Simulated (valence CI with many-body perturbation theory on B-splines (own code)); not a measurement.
# Fm49+: E2, M1 decay

Calculated by configuration interaction combined with many-body perturbation theory (CI+MBPT): five valence electrons over a frozen Dirac-Fock core [Kr] 4d10, radial functions for each j: 7 s, 7 p, 7 d, 7 f, 4 g, 2 h, with the one-electron correlation potential Σ1 (screened to all orders), the two-electron term Σ2, the three-electron term Σ3, Breit, model QED; selected single and double excitations, second order for the rest, scaled by the run's own slope (own B-spline code, finite nucleus).

No measured spectrum was set against this ion. As an estimate, large intervals hold to a few tenths of a per cent, small ones and those within an open d or f shell to about a per cent. Among the levels kept, up to 920 cm⁻¹ of a level comes from second order outside the variational space, and about a tenth of that is noise between levels of different J, which matters for small intervals. Only levels of the ground parity were solved; by the run's estimate the other parity begins above the list, which can be wrong where configurations are misplaced.

Lines 51 to 100 of 120 in falling wavelength, among levels below 1024500 cm⁻¹, chosen from the decays that carry over 1 % of a level's rate. Wavelengths and rates use the calculated energies. Electric multipoles are in the length gauge, E1 and E2 with the static RPA response of the core. S is in atomic units (e²a₀⁴ for E2 and M2, e²a₀⁶ for E3), for M1 in squared Bohr magnetons. Weak lines are less certain than strong ones. Lines between different terms over intervals too small for the method are left out, as are lines whose strength nearly cancels. Where a level lies close to another of its J and parity, the split of strength between their lines is uncertain.

Levels are named by their leading jj configuration (3d3/2^4 stands for four electrons in 3d with j = 3/2), which in mixed levels can hold well under half, so a name can repeat and another be missing. Letters in brackets count levels of one name in rising energy.

```tsv
λ vac (nm)	Upper	Lower	Type	A (s⁻¹)	S (a.u.)
71.71	(4f5/2^3 4f7/2^2) J=9/2 [c]	(4f5/2^4 4f7/2) J=9/2 [b]	M1	7.94e+02	1.08e-01
69.72	(4f5/2^3 4f7/2^2) J=13/2 [a]	(4f5/2^4 4f7/2) J=11/2 [a]	M1	3.52e+04	6.18e+00
69.60	(4f5/2^3 4f7/2^2) J=7/2 [b]	(4f5/2^4 4f7/2) J=7/2 [b]	M1	1.68e+03	1.68e-01
68.75	(4f5/2^3 4f7/2^2) J=5/2 [c]	(4f5/2^4 4f7/2) J=5/2 [b]	M1	6.70e+03	4.85e-01
68.35	(4f5/2^3 4f7/2^2) J=11/2 [b]	(4f5/2^4 4f7/2) J=9/2 [b]	M1	7.57e+03	1.08e+00
68.13	(4f5/2^4 4f7/2) J=7/2 [a]	(4f5/2^5) J=5/2	M1	1.25e+05	1.17e+01
67.64	(4f5/2^3 4f7/2^2) J=5/2 [b]	(4f5/2^4 4f7/2) J=7/2 [b]	M1	2.20e+04	1.51e+00
66.67	(4f5/2^3 4f7/2^2) J=11/2 [a]	(4f5/2^4 4f7/2) J=9/2 [a]	M1	7.51e+04	9.90e+00
66.39	(4f5/2^3 4f7/2^2) J=7/2 [c]	(4f5/2^4 4f7/2) J=7/2 [b]	M1	1.46e+04	1.26e+00
66.12	(4f5/2^3 4f7/2^2) J=15/2 [a]	(4f5/2^4 4f7/2) J=15/2	M1	9.86e+04	1.69e+01
65.07	(4f5/2^3 4f7/2^2) J=9/2 [b]	(4f5/2^4 4f7/2) J=7/2 [b]	M1	3.09e+04	3.16e+00
62.84	(4f5/2^4 4f7/2) J=5/2 [a]	(4f5/2^5) J=5/2	M1	1.08e+05	5.99e+00
61.99	(4f5/2^3 4f7/2^2) J=11/2 [c]	(4f5/2^4 4f7/2) J=9/2 [b]	M1	2.32e+04	2.45e+00
61.56	(4f5/2^3 4f7/2^2) J=9/2 [c]	(4f5/2^4 4f7/2) J=7/2 [b]	M1	3.95e+04	3.42e+00
61.42	(4f5/2^3 4f7/2^2) J=3/2 [a]	(4f5/2^4 4f7/2) J=1/2	M1	1.00e+05	3.45e+00
60.03	(4f5/2^4 4f7/2) J=3/2 [a]	(4f5/2^5) J=5/2	M1	6.58e+04	2.11e+00
59.76	(4f5/2^3 4f7/2^2) J=5/2 [a]	(4f5/2^4 4f7/2) J=3/2 [a]	M1	7.00e+04	3.32e+00
59.52	(4f5/2^3 4f7/2^2) J=17/2 [a]	(4f5/2^4 4f7/2) J=15/2	M1	8.39e+04	1.18e+01
59.42	(4f5/2^3 4f7/2^2) J=1/2 [a]	(4f5/2^4 4f7/2) J=1/2	M1	2.75e+04	4.27e-01
58.67	(4f5/2^3 4f7/2^2) J=9/2 [b]	(4f5/2^4 4f7/2) J=11/2 [a]	M1	1.10e+03	8.24e-02
58.57	(4f5/2^3 4f7/2^2) J=15/2 [b]	(4f5/2^4 4f7/2) J=13/2	M1	5.52e+04	6.58e+00
57.62	(4f5/2^3 4f7/2^2) J=7/2 [b]	(4f5/2^4 4f7/2) J=9/2 [a]	M1	3.41e+04	1.94e+00
57.21	(4f5/2^3 4f7/2^2) J=5/2 [a]	(4f5/2^4 4f7/2) J=5/2 [a]	M1	1.14e+05	4.77e+00
55.96	(4f5/2^3 4f7/2^2) J=3/2 [a]	(4f5/2^4 4f7/2) J=3/2 [a]	M1	5.92e+04	1.54e+00
55.79	(4f5/2^3 4f7/2^2) J=9/2 [c]	(4f5/2^4 4f7/2) J=11/2 [a]	M1	1.40e+04	9.01e-01
55.57	(4f5/2^3 4f7/2^2) J=9/2 [a]	(4f5/2^4 4f7/2) J=7/2 [a]	M1	2.20e+05	1.40e+01
55.42	(4f5/2^3 4f7/2^2) J=11/2 [b]	(4f5/2^4 4f7/2) J=13/2	M1	5.82e+03	4.41e-01
55.40	(4f5/2^3 4f7/2^2) J=7/2 [c]	(4f5/2^4 4f7/2) J=9/2 [a]	M1	3.94e+04	1.99e+00
54.88	(4f5/2^3 4f7/2^2) J=13/2 [b]	(4f5/2^4 4f7/2) J=13/2	M1	1.00e+04	8.60e-01
54.80	(4f5/2^4 4f7/2) J=1/2	(4f5/2^5) J=5/2	E2	9.94e+00	8.77e-04
54.48	(4f5/2^3 4f7/2^2) J=9/2 [b]	(4f5/2^4 4f7/2) J=9/2 [a]	M1	2.24e+04	1.34e+00
54.29	(4f5/2^3 4f7/2^2) J=1/2 [a]	(4f5/2^4 4f7/2) J=3/2 [a]	M1	1.52e+05	1.81e+00
54.18	(4f5/2^3 4f7/2^2) J=9/2 [d]	(4f5/2^4 4f7/2) J=7/2 [b]	M1	7.31e+03	4.31e-01
53.74	(4f5/2^3 4f7/2^2) J=11/2 [b]	(4f5/2^4 4f7/2) J=11/2 [a]	M1	2.11e+04	1.46e+00
53.72	(4f5/2^3 4f7/2^2) J=3/2 [a]	(4f5/2^4 4f7/2) J=5/2 [a]	M1	1.40e+04	3.23e-01
53.67	(4f5/2^3 4f7/2^2) J=5/2 [c]	(4f5/2^4 4f7/2) J=7/2 [b]	M1	1.58e+04	5.43e-01
53.59	(4f5/2^3 4f7/2^2) J=13/2 [c]	(4f5/2^4 4f7/2) J=13/2	M1	3.21e+03	2.57e-01
53.44	(4f5/2^3 4f7/2^2) J=5/2 [a]	(4f5/2^4 4f7/2) J=7/2 [a]	M1	8.61e+04	2.92e+00
53.23	(4f5/2^3 4f7/2^2) J=13/2 [b]	(4f5/2^4 4f7/2) J=11/2 [a]	M1	9.03e+03	7.07e-01
52.55	(4f5/2^3 4f7/2^2) J=7/2 [a]	(4f5/2^4 4f7/2) J=5/2 [a]	M1	1.29e+05	5.54e+00
52.02	(4f5/2^3 4f7/2^2) J=13/2 [c]	(4f5/2^4 4f7/2) J=11/2 [a]	M1	2.78e+04	2.03e+00
51.99	(4f5/2^3 4f7/2^2) J=9/2 [c]	(4f5/2^4 4f7/2) J=9/2 [a]	M1	5.79e+03	3.02e-01
50.21	(4f5/2^3 4f7/2^2) J=11/2 [b]	(4f5/2^4 4f7/2) J=9/2 [a]	M1	5.77e+03	3.25e-01
49.73	(4f5/2^3 4f7/2^2) J=11/2 [c]	(4f5/2^4 4f7/2) J=11/2 [a]	M1	1.04e+04	5.69e-01
49.67	(4f5/2^3 4f7/2^2) J=9/2 [d]	(4f5/2^4 4f7/2) J=11/2 [a]	M1	4.90e+04	2.23e+00
49.34	(4f5/2^3 4f7/2^2) J=7/2 [a]	(4f5/2^4 4f7/2) J=7/2 [a]	M1	4.27e+04	1.52e+00
48.98	(4f5/2^3 4f7/2^2) J=17/2 [b]	(4f5/2^4 4f7/2) J=15/2	M1	6.93e+01	5.44e-03
48.60	(4f5/2^3 4f7/2^2) J=13/2 [b]	(4f5/2^4 4f7/2) J=15/2	M1	3.88e+04	2.31e+00
48.28	(4f5/2^3 4f7/2^2) J=5/2 [b]	(4f5/2^4 4f7/2) J=3/2 [a]	M1	3.93e+04	9.83e-01
48.14	(4f5/2^3 4f7/2^2) J=3/2 [b]	(4f5/2^4 4f7/2) J=1/2	M1	1.17e+04	1.93e-01
```

Time and hardware: the calculation behind this took 4.7 min on one thread of Intel Xeon at 2.3 GHz. The host was shared with other jobs, which can slow a run.
